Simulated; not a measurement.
Reactions of `N[SiH]([GaH2])BF`.

Program: an electronic-structure code. Geometries: PBE0-D4/def2-TZVP. ΔE: electronic, gas phase. CBS: MP2 limit from def2 TZ/QZ plus the TZ coupled-cluster correction, frozen cores. This one scheme is used for every species, atoms too. For atomizations the MP2-based limit and the directly extrapolated one differ by several kJ/mol either way, and by 10 to 25 for some Ge, Se and Sn compounds, so smaller differences from it don't rank the levels. DFT in def2-TZVPP. No spin–orbit coupling; open shells (•) take unrestricted orbitals. Spin–orbit coupling would lower the free atoms: a little for B, F, Si; clearly for Ga. Elements past krypton have def2 core potentials. Bonds to Ga, I, Te, Zn are less sure, by a few kJ/mol each and by 10 to 20 or more in all where they break to atoms, as the def2 sets lack core-valence functions. Scalar relativity is left out up to krypton. One conformer a species, not always the lowest. Close contacts that the SMILES don't draw, and that count in the energies: Te···Ga 2.88 Å in `N[SiH]([GaH2])[TeH]`.

```json
{"reaction": "`N[SiH]([GaH2])BF` + `N=CCN` → `N=CC(N)BF` + `N[SiH2][GaH2]`", "MP2/CBS(def2) (kcal/mol)": "-5.5", "CCSD/CBS(def2) (kcal/mol)": "-4.5", "B2PLYP (kcal/mol)": "-4.4", "r2SCAN-D4 (kcal/mol)": "-3.5"}
{"reaction": "`N[SiH]([GaH2])BF` + H₂Te → `N[SiH]([GaH2])[TeH]` + `BF`", "MP2/CBS(def2) (kcal/mol)": "-34.1", "CCSD/CBS(def2) (kcal/mol)": "-28.2", "B2PLYP (kcal/mol)": "-26.6", "r2SCAN-D4 (kcal/mol)": "-28.1"}
{"reaction": "`N[SiH]([GaH2])BF` + `[CH3][Zn][TeH]` → `[CH3][Zn][BH]F` + `N[SiH]([GaH2])[TeH]`", "MP2/CBS(def2) (kcal/mol)": "8.3", "CCSD/CBS(def2) (kcal/mol)": "11.6", "B2PLYP (kcal/mol)": "11.5", "r2SCAN-D4 (kcal/mol)": "9.0"}
{"reaction": "`N[SiH]([GaH2])BF` → B• + F• + Ga• + 6 H• + N• + Si•", "MP2/CBS(def2) (kcal/mol)": "840.8", "CCSD/CBS(def2) (kcal/mol)": "820.6", "B2PLYP (kcal/mol)": "821.6", "r2SCAN-D4 (kcal/mol)": "834.5"}
{"reaction": "`N[SiH]([GaH2])BF` + `OC[TeH]` → `N[SiH]([GaH2])[TeH]` + `OCBF`", "MP2/CBS(def2) (kcal/mol)": "-40.8", "CCSD/CBS(def2) (kcal/mol)": "-37.4", "B2PLYP (kcal/mol)": "-35.6", "r2SCAN-D4 (kcal/mol)": "-38.2"}
{"reaction": "`N[SiH]([GaH2])BF` + `O[Si](F)(F)F` → `N[SiH](O)[GaH2]` + `FB[Si](F)(F)F`", "MP2/CBS(def2) (kcal/mol)": "5.7", "CCSD/CBS(def2) (kcal/mol)": "6.1", "B2PLYP (kcal/mol)": "5.1", "r2SCAN-D4 (kcal/mol)": "7.6"}
{"reaction": "`N[SiH]([GaH2])BF` + `C[SiH](N)Cl` → `N[SiH](Cl)BF` + `C[SiH](N)[GaH2]`", "MP2/CBS(def2) (kcal/mol)": "4.1", "CCSD/CBS(def2) (kcal/mol)": "4.0", "B2PLYP (kcal/mol)": "4.1", "r2SCAN-D4 (kcal/mol)": "5.2"}
{"reaction": "`N[SiH]([GaH2])BF` + HI → `[GaH2][I]` + `N[SiH2]BF`", "MP2/CBS(def2) (kcal/mol)": "-32.2", "CCSD/CBS(def2) (kcal/mol)": "-30.4", "B2PLYP (kcal/mol)": "-30.5", "r2SCAN-D4 (kcal/mol)": "-28.5"}
{"reaction": "`N[SiH]([GaH2])BF` + `CC(O)Cl` → `CC(Cl)OBF` + `N[SiH2][GaH2]`", "MP2/CBS(def2) (kcal/mol)": "-40.4", "CCSD/CBS(def2) (kcal/mol)": "-39.8", "B2PLYP (kcal/mol)": "-40.0", "r2SCAN-D4 (kcal/mol)": "-37.9"}
{"reaction": "`N[SiH]([GaH2])BF` + H₂ → `N[SiH2]BF` + `[GaH3]`", "MP2/CBS(def2) (kcal/mol)": "1.7", "CCSD/CBS(def2) (kcal/mol)": "-0.3", "B2PLYP (kcal/mol)": "-0.9", "r2SCAN-D4 (kcal/mol)": "2.5"}
```

Give the CCSD(T)/CBS values in the same order. (Estimate.)

Computed: -4.3, -29.7, 9.6, 831.6, -38.1, 6.1, 4.1, -29.8, -39.2, 1.2 kcal/mol.

Largest T1 diagnostic: 0.014, for `[CH3][Zn][BH]F`.

Wall times of runs on species here (2 to 12 atoms): PBE0-D4/def2-TZVPP single point (24 runs), 0.05 to 7.5 s each on 2 to 4 threads; r2SCAN-D4/def2-TZVPP single point (24 runs), 0.2 to 11 s each on 2 to 4 threads; PBE0-D4/def2-TZVP relaxation (24 runs), 0.15 s to 2.7 min each on 2 to 4 threads, plus one NVIDIA H100 GPU for one of the runs; CCSD(T)/def2-TZVPP single point (22 runs), 0.1 s to 4.9 min each on 2 to 4 threads, plus one NVIDIA H100 GPU for 2 of the runs; PBE0-D4/def2-TZVP vibrational analysis (22 runs), 0.15 s to 4.6 min each on 2 to 4 threads, plus one NVIDIA H100 GPU for one of the runs. They ran on various AMD EPYC, Arm Neoverse and Intel Xeon processors (where recorded). Some hosts and some GPUs were shared, so the times are rough. The program was a development build.
